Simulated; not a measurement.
Reaction (substitution at a C–Ge bond): `N[CH2][GeH2][SiH3]` + `CCO` → `CCOCN` + `[SiH3][GeH3]`

Isolated molecules relaxed with PBE0-D4/def2-TZVP; ΔE leaves out vibrations. CCSD(T)/CBS is the MP2 limit (def2-TZVPP, def2-QZVPP) plus CCSD(T) − MP2 in def2-TZVPP, frozen cores. Functionals use def2-TZVPP. For Ge outer-core shells are correlated without core-valence functions, which leaves a few kJ/mol of doubt a bond. Scalar relativity is left out up to krypton. Each species was taken in one conformer, which may not be the lowest.

**Question.** Is it downhill or uphill in electronic energy at CCSD(T)/CBS, and by how much? (An estimate is asked.)

**Answer.** The program gave: Uphill: ΔE = +19.2 kJ/mol.

**Question.** What do these levels give: r2SCAN-D4, ωB97M-V, PBE, HF/def2-TZVPP, MP2/def2-TZVPP, CCSD(T)/def2-TZVPP? (Best estimate.)

**Answer.** The calculation gave: r2SCAN-D4 9.5, ωB97M-V 13.3, PBE 10.9, HF/def2-TZVPP -0.3, MP2/def2-TZVPP 22.2, CCSD(T)/def2-TZVPP 16.3 kJ/mol.

Largest T1 diagnostic among the species: 0.012.

In def2-TZVPP, CCSD(T) changes the Hartree–Fock value by +16.6 kJ/mol (the triples alone add +0.8 kJ/mol) and MP2 changes it by +22.5 kJ/mol. The D4 term adds +4.9 kJ/mol with B3LYP and +2.6 kJ/mol with PBE0; it sums over pairs of atoms, weighted by their polarisabilities, and B3LYP, whose exchange is more repulsive, gets the larger term.

B3LYP here is the variant with VWN-RPA as its local correlation; programs differ in this.

Wall times of runs on species here (8 to 14 atoms): PBE0-D4/def2-TZVPP single point (4 runs), 0.8 to 3.4 s each; r2SCAN-D4/def2-TZVPP single point (4 runs), 1.4 to 5.5 s each; MP2/def2-QZVPP single point (4 runs), 5.5 to 33 s each; CCSD(T)/def2-TZVPP single point (4 runs), 10 s to 5 min each. They ran on 2 to 4 threads of Arm Neoverse V1 or Arm Neoverse V2 (where recorded). Some hosts were shared, so the times are rough. The program was a development build.
